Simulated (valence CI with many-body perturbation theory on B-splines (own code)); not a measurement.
## Energy levels of Fr XXXVIII

Calculated by configuration interaction combined with many-body perturbation theory (CI+MBPT): four valence electrons over a frozen Dirac-Fock core [Kr] 4d10, radial functions for each j: 7 s, 7 p, 7 d, 7 f, 4 g, 2 h, with the one-electron correlation potential Σ1 (screened to all orders), the two-electron term Σ2, the three-electron term Σ3, Breit, model QED; selected single and double excitations, second order for the rest, scaled by the run's own slope (own B-spline code, finite nucleus).

No measured spectrum was set against this ion. As an estimate, large intervals hold to a few tenths of a per cent, small ones and those within an open d or f shell to about a per cent. Excitations out of the core, of the other parity, are not computed and may begin above about 222 eV (a cautious bound); beyond it only levels of the ground parity were kept, without lifetimes.

Levels 91 to 123 of 123, with energies above the lowest level, (4f5/2^4) J=4. "Leading %" is the weight of the configuration and term that name the level; weights of strongly mixed levels are sums over their largest components and can fall short. In the jj column 3d3/2^4 stands for four electrons in 3d with j = 3/2.

```csv
No.,Configuration,Term,J,E (cm⁻¹),Leading %,Leading jj,g,Second component
91,4f4,3D,1,377850,71,4f5/2 4f7/2^3 (81 %),0.788,21 % 4f4 3P
92,4f4,3F,2,381130,44,4f5/2 4f7/2^3 (60 %),1.091,42 % 4f4 3P
93,4f4,1H,5,388120,40,4f5/2 4f7/2^3 (71 %),1.032,26 % 4f4 3G
94,4f4,3P,2,404560,50,4f5/2^2 4f7/2^2 (48 %),1.200,22 % 4f4 3F
95,4f4,3P,0,405430,53,4f5/2 4f7/2^3 (72 %),,46 % 4f4 1S
96,4f4,1G,4,413380,41,4f5/2^2 4f7/2^2 (46 %),0.986,33 % 4f4 3H
97,4f4,1I,6,424380,62,4f7/2^4 (45 %),1.037,25 % 4f4 3H
98,4f4,3F,3,426110,74,4f5/2 4f7/2^3 (97 %),1.088,14 % 4f4 3D
99,4f4,3F,4,438080,45,4f7/2^4 (68 %),1.101,25 % 4f4 1G
100,4f4,3H,6,442510,54,4f5/2 4f7/2^3 (62 %),1.094,30 % 4f4 1I
101,4f4,3H,5,445960,63,4f5/2 4f7/2^3 (96 %),1.019,35 % 4f4 1H
102,4f4,1D,2,446070,37,4f7/2^4 (68 %),1.085,25 % 4f4 3P
103,4f4,3P,1,450660,91,4f5/2 4f7/2^3 (94 %),1.419,8 % 4f4 3D
104,4f4,1G,4,475780,66,4f5/2 4f7/2^3 (53 %),1.002,15 % 4f4 3G
105,4f4,3P,0,481920,58,4f7/2^4 (53 %),,39 % 4f4 1S
106,4f4,1D,2,545690,86,4f5/2^2 4f7/2^2 (40 %),1.001,7 % 4f4 3D
107,4f4,1S,0,625300,85,4f7/2^4 (41 %),,15 % 4f4 3P
108,4f3 5p,5K,5,2820800,47,4f5/2^3 5p1/2 (95 %),0.780,37 % 4f3 5p 3I
109,4f3 5p,3H,4,2835500,43,4f5/2^3 5p1/2 (94 %),0.800,28 % 4f3 5p 5I
110,4f3 5p,3F,2,2875400,40,4f5/2^3 5p1/2 (94 %),0.725,29 % 4f3 5p 5G
111,4f3 5p,3D,1,2881700,41,4f5/2^3 5p1/2 (94 %),0.785,18 % 4f3 5p 5F
112,4f3 5p,5K,6,2895300,52,4f5/2^2 4f7/2 5p1/2 (98 %),0.946,17 % 4f3 5p 3I
113,4f3 5p,5I,5,2901100,32,4f5/2^2 4f7/2 5p1/2 (97 %),0.991,28 % 4f3 5p 3H
114,4f3 5p,5H,3,2904200,35,4f5/2^3 5p1/2 (89 %),0.758,32 % 4f3 5p 3G
115,4f3 5p,3F,2,2912400,35,4f5/2^3 5p1/2 (86 %),0.797,20 % 4f3 5p 5G
116,4f3 5p,3I,5,2926400,22,4f5/2^2 4f7/2 5p1/2 (94 %),0.972,15 % 4f3 5p 5K
117,4f3 5p,3H,4,2929200,26,4f5/2^2 4f7/2 5p1/2 (93 %),1.014,17 % 4f3 5p 3F
118,4f3 5p,3L,7,2935000,27,4f5/2^2 4f7/2 5p1/2 (80 %),1.008,22 % 4f3 5p 5K
119,4f3 5p,5G,3,2939700,36,4f5/2^2 4f7/2 5p1/2 (97 %),0.900,16 % 4f3 5p 3F
120,4f3 5p,5G,2,2941200,25,4f5/2^2 4f7/2 5p1/2 (95 %),0.992,14 % 4f3 5p 5F
121,4f3 5p,5H,6,2942400,25,4f5/2^2 4f7/2 5p1/2 (75 %),1.070,19 % 4f3 5p 3I
122,4f3 5p,5P,1,2943400,38,4f5/2^2 4f7/2 5p1/2 (96 %),1.556,13 % 4f3 5p 3P
123,4f3 5p,3H,4,2948200,35,4f5/2^2 4f7/2 5p1/2 (97 %),0.980,13 % 4f3 5p 1G
```

Cost: the calculation behind this took 3.6 min on one thread of Intel Xeon at 2.3 GHz. The host was shared, so the time is rough.
